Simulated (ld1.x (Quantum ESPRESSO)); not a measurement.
Pseudopotential generation for cobalt (Co): RRKJ, BLYP, scalar-relativistic.

Input for ld1.x (Quantum ESPRESSO) 7.5:

```
&input
   title='Co', zed=27., rel=1, dft='BLYP', iswitch=3,
   config='[Ar] 3d7 4s0 4p0',
   nld=3, rlderiv=2.85, eminld=-4.0, emaxld=5.0, deld=0.02
 /
 &inputp
   pseudotype=2, tm=.false., rho0=0.005, lloc=0,
   nlcc=.true., new_core_ps=.true., rcore=1.20,
   file_pseudopw='Co.UPF', file_wfcaegen='ae.wfc', file_wfcncgen='nc.wfc', file_beta='beta', file_chi='chi'
 /
3
4P  2  1   0.00   0.00  2.60  2.60  0.0
3D  3  2   7.00   0.00  1.75  1.75  0.0
4S  1  0   0.00   0.00  1.80  1.80  0.0
 &test
   configts(1)='3d7 4s0 4p0'
 /
```

Command:

```bash
ld1.x < Co.in > Co.out
```

The program printed (shortened: banner, matrices, multipoles, cross overlaps and the repeated all-electron block are left out):

```
Program LD1 v.7.5
     --------------------------- All-electron run ----------------------------

     Co
     scalar relativistic calculation

     atomic number is 27.00
     dft =BLYP   lsd =0 sic =0 latt =0  beta=0.20 tr2=1.0E-14
     Exchange-correlation= BLYP
                           (   1   3   1   3   0   0   0)
     mesh =1193 r(mesh) =  99.89935 a.u. xmin = -7.00 dx = 0.01250
     1 Ry =  13.60569312 eV, c = 137.03599908

     n l     nl                  e(Ry)          e(Ha)          e(eV)
     1 0     1S 1( 2.00)      -559.6854      -279.8427     -7614.9080
     2 0     2S 1( 2.00)       -67.4740       -33.7370      -918.0308
     2 1     2P 1( 6.00)       -58.0076       -29.0038      -789.2341
     3 0     3S 1( 2.00)        -8.9167        -4.4584      -121.3185
     3 1     3P 1( 6.00)        -6.2217        -3.1109       -84.6507
     3 2     3D 1( 7.00)        -1.9910        -0.9955       -27.0886
     4 0     4S 1( 0.00)        -1.5600        -0.7800       -21.2248
     4 1     4P 1( 0.00)        -1.1005        -0.5503       -14.9736

     final scf error:  4.0E-15 reached in  32 iterations

     Etot =   -2785.057458 Ry,   -1392.528729 Ha,  -37892.637101 eV

     Ekin =    2821.194057 Ry,    1410.597028 Ha,   38384.300576 eV
     Encl =   -6636.189119 Ry,   -3318.094560 Ha,  -90289.952665 eV
     Eh   =    1148.420138 Ry,     574.210069 Ha,   15625.051978 eV
     Exc  =    -118.482533 Ry,     -59.241267 Ha,   -1612.036990 eV

     normalization and overlap integrals

     s(1S/1S) =  1.000000  <r> =   0.0562  <r2> =    0.0042  r(max) =   0.0366
     s(2S/2S) =  1.000000  <r> =   0.2555  <r2> =    0.0771  r(max) =   0.2131
     s(2P/2P) =  1.000000  <r> =   0.2249  <r2> =    0.0621  r(max) =   0.1723
     s(3S/3S) =  1.000000  <r> =   0.7743  <r2> =    0.6925  r(max) =   0.6648
     s(3P/3P) =  1.000000  <r> =   0.8163  <r2> =    0.7865  r(max) =   0.6816
     s(3D/3D) =  1.000000  <r> =   1.0247  <r2> =    1.3713  r(max) =   0.6648
     s(4S/4S) =  1.000000  <r> =   2.4248  <r2> =    6.6700  r(max) =   2.0994
     s(4P/4P) =  1.000000  <r> =   2.9023  <r2> =    9.5901  r(max) =   2.5009

     ------------------------ End of All-electron run ------------------------

     --------------------- Generating NC pseudopotential ---------------------

      Generating local pot.: lloc=0, matching radius rcloc =   1.8000

      Computing core charge for nlcc:

       r > 1.21 : true rho core
      Core charge pseudized with two Bessel functions
      Integrated core pseudo-charge :   8.77

      Wfc   4P  rcut= 2.596  Estimated cut-off energy=       25.83 Ry
      This function has    0 nodes for 0 < r <    2.596

      Wfc   3D  rcut= 1.740  Estimated cut-off energy=       77.97 Ry
      This function has    0 nodes for 0 < r <    1.740

     ------------------- End of pseudopotential generation -------------------

     Computing logarithmic derivative in   2.85175
     Computing logarithmic derivative in   2.85175
     Computing the partial wave expansion
       no projector for channel:   0
     R is outside the sphere for l=    1 j= 0.00
     R is outside the sphere for l=    2 j= 0.00

     ---------------------- Testing the pseudopotential ----------------------

     Co
     scalar relativistic calculation

     atomic number is 27.00   valence charge is  9.00
     dft =BLYP   lsd =0 sic =0 latt =0  beta=0.20 tr2=1.0E-14
     mesh =1193 r(mesh) =  99.89935 xmin = -7.00 dx = 0.01250

     n l     nl             e AE (Ry)        e PS (Ry)    De AE-PS (Ry)
     3 2     3D   1( 7.00)       -1.99098       -1.99098        0.00000
     1 0     4S   1( 0.00)       -1.55999       -1.55999        0.00000
     2 1     4P   1( 0.00)       -1.10054       -1.10054        0.00000

     eps = 2.7E-18  iter =  4

     Etot =   -2785.057458 Ry,   -1392.528729 Ha,  -37892.637101 eV
     Etotps =   -68.755210 Ry,     -34.377605 Ha,    -935.462286 eV

     Ekin =      69.988989 Ry,      34.994495 Ha,     952.248709 eV
     Encl =     -67.891127 Ry,     -33.945564 Ha,    -923.705844 eV
     Ehrt =      39.876517 Ry,      19.938259 Ha,     542.547660 eV
     Ecxc =     -29.266752 Ry,     -14.633376 Ha,    -398.194445 eV
     (Ecc =     -16.192783 Ry,      -8.096392 Ha,    -220.314040 eV)
     Epseu=     -81.462837 Ry,     -40.731419 Ha,   -1108.358366 eV

     ---------------------- End of pseudopotential test ----------------------
```

Generation and configuration tests took about 1.2 s on one core of a shared server CPU.

Transferability test of the new file with ld1.x, input:

```
&input
   title='Co', zed=27., rel=1, dft='BLYP', iswitch=2,
   config='[Ar] 3d7 4s0 4p0'
 /
 &test
   file_pseudo='Co.UPF', nconf=8,
   configts(1)='3d7 4s0 4p0',
   configts(2)='3d7 4s2 4p0',
   configts(3)='3d7 4s1 4p0',
   configts(4)='3d6 4s0 4p0',
   configts(5)='3d7 4s1 4p1',
   configts(6)='3d6 4s2 4p1',
   configts(7)='3d7 4s0 4p1',
   configts(8)='3d6 4s2 4p0'
 /
```

```bash
ld1.x < Co.test.in > Co.test.out
```

Pseudopotential blocks of its output, shortened (energy terms left out; the distinct warnings before each block abridged to one line each):

```
     Warning: n=3, l=2 expected 0 nodes, found 1
     ---------------------- Testing the pseudopotential ----------------------

     n l     nl             e AE (Ry)        e PS (Ry)    De AE-PS (Ry)
     3 2     3D   1( 7.00)       -1.99098       -1.99098        0.00000
     1 0     4S   1( 0.00)       -1.55999       -1.55999        0.00000
     2 1     4P   1( 0.00)       -1.10054       -1.10054        0.00000

     eps = 7.4E-15  iter = 29

     Etot =   -2785.057458 Ry,   -1392.528729 Ha,  -37892.637100 eV
     Etotps =   -68.755210 Ry,     -34.377605 Ha,    -935.462294 eV

     ---------------------- End of pseudopotential test ----------------------

          ---------------------- Testing the pseudopotential ----------------------

     n l     nl             e AE (Ry)        e PS (Ry)    De AE-PS (Ry)
     3 2     3D   1( 7.00)       -0.59570       -0.59436       -0.00134
     1 0     4S   1( 2.00)       -0.39797       -0.39801        0.00004
     2 1     4P   1( 0.00)       -0.09063       -0.09085        0.00022

     eps = 4.5E-15  iter = 21

     Etot =   -2786.969724 Ry,   -1393.484862 Ha,  -37918.654809 eV
     Etotps =   -70.667072 Ry,     -35.333536 Ha,    -961.474498 eV
     dEtot_ae =      -1.912266 Ry
     dEtot_ps =      -1.911862 Ry,   Delta E=      -0.000405 Ry

     ---------------------- End of pseudopotential test ----------------------

          ---------------------- Testing the pseudopotential ----------------------

     n l     nl             e AE (Ry)        e PS (Ry)    De AE-PS (Ry)
     3 2     3D   1( 7.00)       -1.24336       -1.24120       -0.00216
     1 0     4S   1( 1.00)       -0.94505       -0.94462       -0.00043
     2 1     4P   1( 0.00)       -0.55498       -0.55502        0.00004

     eps = 5.8E-15  iter = 18

     Etot =   -2786.305024 Ry,   -1393.152512 Ha,  -37909.611099 eV
     Etotps =   -70.002510 Ry,     -35.001255 Ha,    -952.432667 eV
     dEtot_ae =      -1.247566 Ry
     dEtot_ps =      -1.247299 Ry,   Delta E=      -0.000266 Ry

     ---------------------- End of pseudopotential test ----------------------

          ---------------------- Testing the pseudopotential ----------------------

     n l     nl             e AE (Ry)        e PS (Ry)    De AE-PS (Ry)
     3 2     3D   1( 6.00)       -3.31868       -3.35236        0.03369  !
     1 0     4S   1( 0.00)       -2.40973       -2.42127        0.01154  !
     2 1     4P   1( 0.00)       -1.85534       -1.85140       -0.00394

     eps = 1.1E-15  iter = 20

     Etot =   -2782.420703 Ry,   -1391.210352 Ha,  -37856.762224 eV
     Etotps =   -66.100450 Ry,     -33.050225 Ha,    -899.342440 eV
     dEtot_ae =       2.636755 Ry
     dEtot_ps =       2.654760 Ry,   Delta E=      -0.018006 Ry

     ---------------------- End of pseudopotential test ----------------------

          ---------------------- Testing the pseudopotential ----------------------

     n l     nl             e AE (Ry)        e PS (Ry)    De AE-PS (Ry)
     3 2     3D   1( 7.00)       -0.72885       -0.72948        0.00063
     1 0     4S   1( 1.00)       -0.48451       -0.48431       -0.00020
     2 1     4P   1( 1.00)       -0.15024       -0.15025        0.00000

     eps = 3.3E-15  iter = 32

     Etot =   -2786.648655 Ry,   -1393.324327 Ha,  -37914.286437 eV
     Etotps =   -70.346180 Ry,     -35.173090 Ha,    -957.108540 eV
     dEtot_ae =      -1.591197 Ry
     dEtot_ps =      -1.590970 Ry,   Delta E=      -0.000227 Ry

     ---------------------- End of pseudopotential test ----------------------

          ---------------------- Testing the pseudopotential ----------------------

     n l     nl             e AE (Ry)        e PS (Ry)    De AE-PS (Ry)
     3 2     3D   1( 6.00)       -1.10722       -1.13267        0.02545  !
     1 0     4S   1( 2.00)       -0.56562       -0.56776        0.00214
     2 1     4P   1( 1.00)       -0.18485       -0.18246       -0.00239

     eps = 8.8E-15  iter = 24

     Etot =   -2786.261725 Ry,   -1393.130862 Ha,  -37909.021988 eV
     Etotps =   -69.946011 Ry,     -34.973006 Ha,    -951.663965 eV
     dEtot_ae =      -1.204267 Ry
     dEtot_ps =      -1.190801 Ry,   Delta E=      -0.013466 Ry

     ---------------------- End of pseudopotential test ----------------------

          ---------------------- Testing the pseudopotential ----------------------

     n l     nl             e AE (Ry)        e PS (Ry)    De AE-PS (Ry)
     3 2     3D   1( 7.00)       -1.35300       -1.35580        0.00280
     1 0     4S   1( 0.00)       -1.01387       -1.01366       -0.00021
     2 1     4P   1( 1.00)       -0.60998       -0.60980       -0.00018

     eps = 5.9E-15  iter = 27

     Etot =   -2785.908156 Ry,   -1392.954078 Ha,  -37904.211436 eV
     Etotps =   -69.605892 Ry,     -34.802946 Ha,    -947.036411 eV
     dEtot_ae =      -0.850698 Ry
     dEtot_ps =      -0.850682 Ry,   Delta E=      -0.000016 Ry

     ---------------------- End of pseudopotential test ----------------------

          ---------------------- Testing the pseudopotential ----------------------

     n l     nl             e AE (Ry)        e PS (Ry)    De AE-PS (Ry)
     3 2     3D   1( 6.00)       -1.66750       -1.68534        0.01784  !
     1 0     4S   1( 2.00)       -1.06644       -1.06665        0.00021
     2 1     4P   1( 0.00)       -0.63359       -0.62835       -0.00524  !

     eps = 7.9E-15  iter = 34

     Etot =   -2785.861160 Ry,   -1392.930580 Ha,  -37903.572027 eV
     Etotps =   -69.549226 Ry,     -34.774613 Ha,    -946.265430 eV
     dEtot_ae =      -0.803702 Ry
     dEtot_ps =      -0.794016 Ry,   Delta E=      -0.009686 Ry

     ---------------------- End of pseudopotential test ----------------------
```
